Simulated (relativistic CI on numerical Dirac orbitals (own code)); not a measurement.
# Radial parameters of Ts66+

These numbers are calculated, not measured: Dirac-Coulomb-Breit CI, separate exchange-only KLI orbitals for each configuration, model QED (radiative potential, 1s self-energy scaled to tabulated hydrogen-like ionisation energies up to Z = 110 and extrapolated), unscaled Slater integrals (own radial code, finite nucleus).

Slater integrals F^k, G^k are unscaled and averaged over j, outside the closed core [Ar] 3d10 4p6 4d10; ζ comes from projecting the Hamiltonian with its Breit term on Σ l·s of the shell.

- 4s²4f⁵: F^2(4f,4f) = 503500, F^4(4f,4f) = 331210, F^6(4f,4f) = 243240, ζ(4f) = 127290 cm⁻¹; <r>(4f) = 0.2127, <r^2>(4f) = 0.05118 (bohr units).
- 4s²4f⁴5s: F^2(4f,4f) = 505700, F^4(4f,4f) = 332730, F^6(4f,4f) = 244380, ζ(4f) = 128620, G^3(4f,5s) = 73153 cm⁻¹; <r>(4f) = 0.2119, <r^2>(4f) = 0.05079, <r>(5s) = 0.3608, <r^2>(5s) = 0.146 (bohr units).
- 4s²4f³5s²: F^2(4f,4f) = 508000, F^4(4f,4f) = 334340, F^6(4f,4f) = 245590, ζ(4f) = 129970 cm⁻¹; <r>(4f) = 0.2111, <r^2>(4f) = 0.05038 (bohr units).

Averages of the first 8 configurations, taken without configuration mixing, which lowers the lowest level and can move excited configurations by several eV; other configurations of the list can lie among them:

| Configuration | Parity | States | Average energy above the lowest level (eV) |
| --- | --- | --- | --- |
| 4s²4f⁵ | odd | 2002 | 170.7 |
| 4s²4f⁴5s | even | 2002 | 898.3 |
| 4s²4f³5s² | odd | 364 | 1646.2 |
| 4s²4f⁴5p | odd | 6006 | 1321.6 |
| 4s²4f³5s5p | even | 4368 | 2064.5 |
| 4s4f⁶ | even | 6006 | 2596.3 |
| 4s²4f³5p² | odd | 5460 | 2494.0 |
| 4s²4f⁴6s | even | 2002 | 2276.5 |

Time and hardware: the run behind this needed 2.2 s of wall time on one thread (processor not recorded).
